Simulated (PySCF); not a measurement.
## Correlation energy of Te⁺ (tellurium, charge +1)

[Kr] 4d10 5s1 5p3 6s1, high-spin 6S determinant (an excited configuration). Calculation: PySCF 2.14, in aug-cc-pwCVTZ-DK3 (10s9p7d4f1g, 109 functions); the spin-free X2C one-electron Hamiltonian (Gaussian nucleus). Frozen: [Kr] 4d10; 5 electrons correlated.

```tsv
level	correlation energy (mhartree)
CCSD	-33.77
(T)	-0.67
CCSD(T)	-34.44
```

Diagnostics: T1 = 0.0088, D1 = 0.0272, largest double amplitude 0.028.

The outer electron is Rydberg-like, and this basis confines it to a smaller radius and binds it less than a complete one would.

Cost of the coupled-cluster step: about 13 core-seconds, for 5 correlated electrons.
